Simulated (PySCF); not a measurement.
## Bond length, frequency and bond energy of AtN by level of theory

State: ³Σ⁻ (triplet), unpaired electrons π ↑↑. Set-up: At cc-pVDZ-PP with ECP60, N cc-pVDZ; scalar-relativistic core potentials (PySCF 2.14). De refers to At + N in their high-spin ground configurations, without counterpoise correction. The functionals are run spin-unrestricted. A positive dipole means At(−)N(+).

```tsv
Level	Re (Å)	ωe (cm⁻¹)	De (eV)	μ (D)	CPU s a point (SCF and correlation, without the integrals)
ROHF	2.163	557	-0.80	-1.33	0.04
ROHF-MP2	2.151	523	0.73	n/a	0.071
ROHF-SCS-MP2	2.167	507	0.72	n/a	n/a
ROHF-CCSD	2.178	477	0.80	n/a	n/a
ROHF-CCSD(T)	2.186	461	0.96	n/a	1.9
PBE	2.127	552	2.19	-1.99	0.39
r²SCAN	2.131	540	1.67	-1.79	0.5
M06-L	2.136	528	1.78	-2.12	0.52
PBE0	2.120	550	1.59	-1.77	0.66
r²SCAN0	2.130	531	1.26	-1.62	0.54
MN15	2.129	517	1.37	-1.71	0.55
ωB97X	2.121	536	1.38	-1.82	0.47
```

(1) Which functional lies closest to ROHF-CCSD(T) in De, which farthest, and by how much do they differ from it?

(2) What does a quarter of exact exchange do here, going from PBE to PBE0?

(3) What does the step from GGA to meta-GGA do here, going from PBE to r²SCAN?

Correlated steps freeze 5 core orbitals. Correlated levels converge slowly with the basis: in double zeta they bind strong bonds too weakly, by up to about 1 eV, and carry superposition errors of some tenths. These are scalar-relativistic numbers at best; spin–orbit coupling would shift them, the dissociation energy most. A negative De means that the minimum lies above the separated atoms at that level. The state was picked by a PBE0 search and need not be the measured ground state.

The whole job (state search and all levels along the bond) took about 1.3 min on 1 thread of Intel Xeon Platinum 8488C (shared host), peak memory 0.42 GiB.

## Answers

(1) Closest is r²SCAN0 (-5.6 pm in Re, +15.2 % in ωe, +0.30 eV in De against ROHF-CCSD(T) in the same basis), farthest PBE (-5.9 pm in Re, +19.7 % in ωe, +1.23 eV in De). CCSD(T) converges more slowly with the basis than the functionals do and binds too weakly in this one, so the order can change at the basis-set limit.

(2) PBE0 less PBE: -0.7 pm in Re, -0.4 % in ωe, -0.60 eV in De. Exact exchange removes part of the self-interaction that spreads semilocal densities, and in most molecules shortens and stiffens the bond and lowers De; here ωe goes the other way.

(3) r²SCAN less PBE: +0.4 pm in Re, -2.2 % in ωe, -0.52 eV in De.
